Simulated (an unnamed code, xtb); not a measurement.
This triplet lies 0.87 eV below the relaxed singlet at the level B3LYP/cc-pVTZ // B3LYP-D3(BJ)/def2-TZVP (unnamed code).

Species: C2H3N2, SMILES `C[N+]C#N` (lower triplet) (charge 1, multiplicity 3).

Give a relaxed geometry from GFN2-xTB in xtb 6.7.1.

the end point of this relaxation (outside a Z-matrix the atoms follow the SMILES, hydrogens last).
Cartesian coordinates (Å) in one orientation:
```xyz
7

C     -0.905     0.126     0.010
N      0.409    -0.060    -0.013
C      1.615    -0.224    -0.020
N      2.790    -0.387    -0.026
H     -1.354    -0.287     0.936
H     -1.396    -0.372    -0.851
H     -1.159     1.204    -0.035
```
